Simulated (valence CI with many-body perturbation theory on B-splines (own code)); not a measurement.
## Level structure of Fl⁶⁵⁺

Level of theory: relativistic CI+MBPT: three valence electrons over a frozen Dirac-Fock core [Kr] 4d10, radial functions for each j: 8 s, 8 p, 9 d, 9 f, 6 g, 3 h, 2 i, with the one-electron correlation potential Σ1, the two-electron term Σ2, the three-electron term Σ3, Breit, model QED; selected CI, second order for the rest (own B-spline code, finite nucleus).

The last digits are not significant, and no measured levels were compared; by estimate large intervals hold to a few tenths of a per cent, small ones and those within an open d or f shell to about a per cent. Core correlation moves these levels by up to 13000 cm⁻¹, and in measured spectra 5 to 20 % of such shifts remained as error; rates that hang on mixing are uncertain with them. Only levels of the ground parity were solved; by the run's estimate the other parity begins above the list, which can be wrong where configurations are misplaced. The start configuration was taken from a lighter ion of the sequence.

Levels 1 to 41 of 41, with energies above the lowest level, (4f5/2^3) J=9/2. "Leading %" is the weight of the configuration and term that name the level; weights of strongly mixed levels are sums over their largest components and can fall short. In the jj column 3d3/2^4 stands for four electrons in 3d with j = 3/2. Lifetimes count E1, E2, E3, M1 and M2 decay at the calculated energies, and are blank where another channel may lead or the interval is too uncertain; long ones can be off by a factor of two.

```
No.  Configuration  Term     J  E (cm⁻¹)  Leading %             Leading jj  Lifetime
  1            4f3   4I°   9/2         0         54         4f5/2^3 (99 %)          
  2            4f3   2D°   3/2     85060         46         4f5/2^3 (99 %)          
  3            4f3   2F°   5/2    141410         41         4f5/2^3 (99 %)   26.3 ms
  4            4f3   4I°  11/2    377930         84  4f5/2^2 4f7/2 (100 %)    673 ns
  5            4f3   2G°   9/2    419470         35   4f5/2^2 4f7/2 (99 %)   1.17 μs
  6            4f3   2K°  13/2    452420         62   4f5/2^2 4f7/2 (98 %)    229 μs
  7            4f3   4F°   5/2    454350         62  4f5/2^2 4f7/2 (100 %)   1.18 μs
  8            4f3   2G°   7/2    457600         54  4f5/2^2 4f7/2 (100 %)   4.15 μs
  9            4f3   4F°   3/2    457790         33  4f5/2^2 4f7/2 (100 %)   1.25 μs
 10            4f3   2L°  15/2    489570         55   4f5/2^2 4f7/2 (99 %)   3.17 ms
 11            4f3   4G°   7/2    499540         54   4f5/2^2 4f7/2 (99 %)    961 ns
 12            4f3   4D°   5/2    520160         38   4f5/2^2 4f7/2 (99 %)   1.05 μs
 13            4f3   4D°   1/2    520800         67  4f5/2^2 4f7/2 (100 %)   1.53 μs
 14            4f3   4D°   3/2    521530         41   4f5/2^2 4f7/2 (99 %)   2.90 μs
 15            4f3   2I°  11/2    523290         45   4f5/2^2 4f7/2 (99 %)   27.7 μs
 16            4f3   2H°   9/2    560660         40   4f5/2^2 4f7/2 (97 %)   54.8 μs
 17            4f3   2F°   7/2    695170         47   4f5/2^2 4f7/2 (94 %)   7.80 μs
 18            4f3   4I°  13/2    786420         76   4f5/2 4f7/2^2 (99 %)    435 ns
 19            4f3   2H°   9/2    832570         41  4f5/2 4f7/2^2 (100 %)    533 ns
 20            4f3   4I°  15/2    843700         45   4f5/2 4f7/2^2 (97 %)    946 ns
 21            4f3   2H°  11/2    844820         62   4f5/2 4f7/2^2 (99 %)    930 ns
 22            4f3   4F°   7/2    848470         53  4f5/2 4f7/2^2 (100 %)    571 ns
 23            4f3   4S°   3/2    860900         43   4f5/2 4f7/2^2 (99 %)    568 ns
 24            4f3   4G°   9/2    886500         55   4f5/2 4f7/2^2 (98 %)    587 ns
 25            4f3   2D°   5/2    886760         65   4f5/2 4f7/2^2 (99 %)    916 ns
 26            4f3   2P°   1/2    908070         67  4f5/2 4f7/2^2 (100 %)    907 ns
 27            4f3   2I°  11/2    909390         39   4f5/2 4f7/2^2 (99 %)   1.07 μs
 28            4f3   2I°  13/2    912380         83  4f5/2 4f7/2^2 (100 %)   1.63 μs
 29            4f3   2L°  17/2    921350        100  4f5/2 4f7/2^2 (100 %)          
 30            4f3   2D°   3/2    932880         45   4f5/2 4f7/2^2 (99 %)    517 ns
 31            4f3   2F°   5/2    946700         46  4f5/2 4f7/2^2 (100 %)    441 ns
 32            4f3   4D°   7/2    961470         47   4f5/2 4f7/2^2 (95 %)    763 ns
 33            4f3   2G°   9/2    996210         68   4f5/2 4f7/2^2 (98 %)   1.41 μs
 34            4f3   2G°   7/2   1029500         49   4f5/2 4f7/2^2 (97 %)   1.30 μs
 35            4f3   2F°   5/2   1133300         72   4f5/2 4f7/2^2 (94 %)    897 ns
 36            4f3   4I°  15/2   1216800         47         4f7/2^3 (98 %)    440 ns
 37            4f3   2G°   9/2   1258400         49         4f7/2^3 (99 %)    427 ns
 38            4f3   2H°  11/2   1287100         50         4f7/2^3 (99 %)    425 ns
 39            4f3   2D°   3/2   1294400         42        4f7/2^3 (100 %)    416 ns
 40            4f3   2D°   5/2   1381700         43         4f7/2^3 (94 %)    415 ns
 41            4f3   2F°   7/2   1427500         60         4f7/2^3 (97 %)    340 ns
```

The ionisation energy to 4f2 3H_4 of the next ion comes out as 4403.6 eV. All 41 levels together are meant to be complete up to 1484600 cm⁻¹.

Cost: the calculation behind this took 99 s on one thread of Arm Neoverse V1. The host was shared with other jobs.
